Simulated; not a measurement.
PBE against PBE0 for NbN. Each level is taken at its own relaxed geometries (where no basis is named, def2-TZVP with def2 ECPs; DFT functionals carry a dispersion term only where D3 is named).

The structure compared is the lowest at PBE0 among those that both levels reach and that pass the checks made (modes over 15 cm⁻¹, clear bonding, no singlet with degenerate open orbitals and, where defined, T1 under 0.022 for singlets or 0.03 for open shells and <S²> within 0.1 of the pure value). Its geometry at PBE0:

```xyz
2

Nb    -0.0050    -0.0105    -0.8222
N      0.0050     0.0105     0.8222
```
Charge 0, spin multiplicity 3.

```
quantity                              PBE  r2SCAN  r2SCANh  B3LYP (VWN5)   PBE0  CAM-B3LYP  PBE − PBE0
----------------------------------  -----  ------  -------  ------------  -----  ---------  ----------
quintet above triplet (kcal/mol)     50.8    46.5     45.4          48.7   46.9          -        +3.9
mean N–Nb bond of the triplet (Å)   1.668   1.660    1.653         1.658  1.645      1.641      +0.024
highest mode of the triplet (cm⁻¹)   1075    1091     1106          1098   1125       1145         -51
```

A dash: that level gave no like point that passes the checks.

Energy differences are electronic, without zero-point terms. Open shells are unrestricted. Multiplicity 1 is left out (<S²> = 0.997 at PBE0). The multiplicity alone is fixed; the levels may sit in different spatial states. CCSD(T) was run as well, but none of its ends passes the checks.

PBE0 is itself an approximate functional, so these are differences between two approximations. Differences are taken before rounding.
Like structures have the same bonds, angles within 12° and torsions within 30°; open shells and d-metal species must also agree within 0.045 Å and 12 % in the top mode, and such a diatomic may not be both longer by over 0.015 Å and stiffer by over 3 % at one level, to screen out the grossest mismatches of electronic state.
Spin–orbit coupling is left out, which matters for heavy atoms.
Bonds are judged by distance (1.2 times the sum of covalent radii, 1.32 for bridging hydrogen, 1.5 where pieces are held stiffly; atoms across a flat four-ring of two O, N, S or halogen bridges, and doubly bridged s-block atoms, are not joined).
